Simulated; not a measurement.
The numbers below are computed, except where a source is named.
Species: Lv. Configuration: [Rn] 5f14 6d10 7s2 7p3 7d1 (a chosen configuration; the ground configuration is not known). Level of theory: Dirac Kohn-Sham, B86b exchange with PBE correlation, spin-unpolarised, spherical densities, finite nucleus; open shells fill j = l - 1/2 first; Fermi nuclear charge, rms radius 6.12 fm (estimated from 0.836 A^(1/3) + 0.57 fm) (a radial shooting solver on a logarithmic mesh with Libxc functionals).

Unscreened Slater integrals over Kohn-Sham orbitals (hartree). Large and small components are both included. Empty in this configuration: 7d5/2.

integral             value
F0(7d3/2,7d3/2)    0.10519
F2(7d3/2,7d3/2)   0.052054
F0(7d3/2,7p3/2)    0.13770
F2(7d3/2,7p3/2)   0.040287
G1(7d3/2,7p3/2)   0.032604
G3(7d3/2,7p3/2)   0.019574
F0(7d3/2,7p1/2)    0.14044
G1(7d3/2,7p1/2)   0.011588
F0(7d3/2,7s1/2)    0.14119
G2(7d3/2,7s1/2)  0.0042512
F0(7d3/2,7d5/2)    0.10215
F2(7d3/2,7d5/2)   0.050914
G2(7d3/2,7d5/2)   0.050814
G4(7d3/2,7d5/2)   0.032522
F0(7p3/2,7p3/2)    0.28355
F2(7p3/2,7p3/2)    0.15302
F0(7p3/2,7p1/2)    0.32190
G2(7p3/2,7p1/2)    0.13816
F0(7p3/2,7s1/2)    0.33545
G1(7p3/2,7s1/2)    0.13508
F0(7p3/2,7d5/2)    0.12954
F2(7p3/2,7d5/2)   0.034453
G1(7p3/2,7d5/2)   0.024508
G3(7p3/2,7d5/2)   0.014849
F0(7p1/2,7p1/2)    0.39079
F0(7p1/2,7s1/2)    0.41988
G1(7p1/2,7s1/2)    0.28258
F0(7p1/2,7d5/2)    0.13156
G3(7p1/2,7d5/2)  0.0050298
F0(7s1/2,7s1/2)    0.45844
F0(7s1/2,7d5/2)    0.13212
G2(7s1/2,7d5/2)  0.0025530
F0(7d5/2,7d5/2)   0.099452
F2(7d5/2,7d5/2)   0.050184
F4(7d5/2,7d5/2)   0.032234

The run behind this took 0.27 s (wall time) on one thread (processor not recorded).
